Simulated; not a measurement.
Consider the ligand exchange at the Si–Se bond: `[SeH][SiH]1CO1` + HI → `I[SiH]1CO1` + H₂Se.

Isolated molecules relaxed with PBE0-D4/def2-TZVP; ΔE leaves out vibrations. CBS: MP2 limit from def2 TZ/QZ plus the TZ coupled-cluster correction, frozen cores. Functionals use def2-TZVPP. B3LYP here is the variant with VWN-RPA as its local correlation; programs differ in this. HSE06 is defined as in plane-wave codes. def2 core potentials past Kr. For I, Se outer-core shells are correlated without core-valence functions, which leaves a few kJ/mol of doubt a bond. Scalar relativity is left out up to krypton. Each species was taken in one conformer, which may not be the lowest.

`[SeH][SiH]1CO1`:

Cartesian coordinates in Å:
```
Se 2.425 0.228 0.049
Si 0.328 -0.090 -0.703
C -1.136 -0.268 0.330
O -0.850 1.017 -0.363
H 1.948 0.627 1.380
H 0.422 -0.597 -2.087
H -1.083 -0.178 1.413
H -2.053 -0.739 -0.019
```

HI:

Cartesian coordinates in Å:
```
I -0.091 0.185 0.778
H 0.091 -0.185 -0.778
```

`I[SiH]1CO1`:

Cartesian coordinates in Å:
```
I -0.848 -1.667 2.127
Si -0.646 -0.453 0.054
C 0.817 0.511 -0.355
O -0.417 1.179 0.132
H -1.623 -0.956 -0.929
H 1.644 0.596 0.346
H 1.071 0.790 -1.375
```

H₂Se:

Z-matrix (Å, degrees):
```
Se
H 1 1.467
H 1 1.467 2 91.2
```

```json
{"level": "LDA (SPW92)", "ΔE (kJ/mol)": "-16.3", "difference from CCSD(T)/CBS": "3.5"}
{"level": "PBE-D4", "ΔE (kJ/mol)": "-17.8", "difference from CCSD(T)/CBS": "2.0"}
{"level": "B97M-V", "ΔE (kJ/mol)": "-16.6", "difference from CCSD(T)/CBS": "3.2"}
{"level": "ωB97X-V", "ΔE (kJ/mol)": "-17.9", "difference from CCSD(T)/CBS": "1.9"}
{"level": "B2PLYP", "ΔE (kJ/mol)": "-18.2", "difference from CCSD(T)/CBS": "1.6"}
{"level": "BLYP", "ΔE (kJ/mol)": "-17.6", "difference from CCSD(T)/CBS": "2.2"}
{"level": "PBE0", "ΔE (kJ/mol)": "-18.4", "difference from CCSD(T)/CBS": "1.4"}
{"level": "B3LYP", "ΔE (kJ/mol)": "-17.9", "difference from CCSD(T)/CBS": "1.9"}
{"level": "r2SCANh", "ΔE (kJ/mol)": "-18.7", "difference from CCSD(T)/CBS": "1.1"}
{"level": "r2SCAN0", "ΔE (kJ/mol)": "-18.9", "difference from CCSD(T)/CBS": "0.9"}
{"level": "HSE06", "ΔE (kJ/mol)": "-18.5", "difference from CCSD(T)/CBS": "1.3"}
{"level": "CCSD(T)/def2-SVP", "ΔE (kJ/mol)": "-16.6", "difference from CCSD(T)/CBS": "3.2"}
{"level": "HF/def2-TZVPP", "ΔE (kJ/mol)": "-19.8", "difference from CCSD(T)/CBS": "0.0"}
{"level": "MP2/def2-TZVPP", "ΔE (kJ/mol)": "-19.2", "difference from CCSD(T)/CBS": "0.6"}
{"level": "SCS-MP2/def2-TZVPP", "ΔE (kJ/mol)": "-18.2", "difference from CCSD(T)/CBS": "1.6"}
{"level": "SCS-MP2/def2-QZVPP", "ΔE (kJ/mol)": "-20.8", "difference from CCSD(T)/CBS": "-1.0"}
{"level": "CCSD(T)/CBS", "ΔE (kJ/mol)": "-19.8", "difference from CCSD(T)/CBS": "0"}
```

Largest T1 diagnostic among the species: 0.012.

At CCSD(T), def2-SVP lies +3.2 kJ/mol from the extrapolated value and def2-TZVPP +4.4 kJ/mol. Leaving LDA and LC-ωPBE aside and taking each functional with its dispersion term where it has one, the values, not all of them listed here, spread over 2.6 kJ/mol, from BHLYP-D4 to B97M-V.

CCSD(T)/CBS has its own doubt, a few kJ/mol and more with outer-core shells, so smaller differences from it don't rank the levels.

Wall times of runs on species here (2 to 8 atoms): PBE-D4/def2-TZVPP single point (4 runs), 0.4 to 2.4 s each on 2 to 4 threads; BHLYP-D4/def2-TZVPP single point (4 runs), 0.35 to 3.2 s each on 2 to 4 threads; LC-wPBE/def2-TZVPP single point (3 runs), 0.72 to 4 s each on 2 to 4 threads; CCSD(T)/def2-QZVPP single point (2 runs), 2.6 to 7.5 s each on 2 threads; MP2/def2-QZVPP single point (2 runs), 13 to 17 s each on 2 to 4 threads; PBE0-D4/def2-TZVP vibrational analysis (4 runs), 3.6 s to 1.9 min each on 2 to 4 threads. They ran on various AMD EPYC and Arm Neoverse processors (where recorded). Some hosts were shared with other jobs. The program was a development build.
